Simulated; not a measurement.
Species: the berkelium ion Bk82+. Configuration: [Ne] 3s2 3p3.

Calculated with a radial shooting solver on a logarithmic mesh with Libxc functionals: non-relativistic Kohn-Sham, LB94 model potential, spin-polarised, spherical densities, point nucleus; open shells are filled with parallel spins first (spin-orbit coupling, left out, can overturn this in heavy ions); relativity is left out, which matters for an element this heavy.

Energy parts (eV):
part                   energy
kinetic             547564.89
electron-nucleus  -1129774.30
Hartree              40179.35
(The LB94 potential has no energy functional, so no total or exchange-correlation energy is given.)

Orbitals (lengths in bohr, moments of r in powers of bohr; r(max) is where P^2 peaks):
orbital	occ.	eigenvalue (eV)	<1/r>	r(max)	<r>
1s up	1	-120109.4	96.50	0.01035	0.01557
1s down	1	-120109.4	96.50	0.01035	0.01557
2s up	1	-27127.67	23.22	0.05557	0.06427
2s down	1	-27126.68	23.20	0.05560	0.06430
2p up	3	-26623.40	23.21	0.04294	0.05412
2p down	3	-26613.46	23.20	0.04297	0.05416
3s up	1	-11399.08	9.887	0.1436	0.1499
3s down	1	-11365.63	9.905	0.1435	0.1498
3p up	3	-11202.58	9.860	0.1336	0.1407
3p down	0	-11174.91	9.889	0.1333	0.1405

The highest occupied level is 3p up at -11202.6 eV. Spin moment in Bohr magnetons: 3.

The run behind this took 0.11 s of wall time on one thread (processor not recorded).
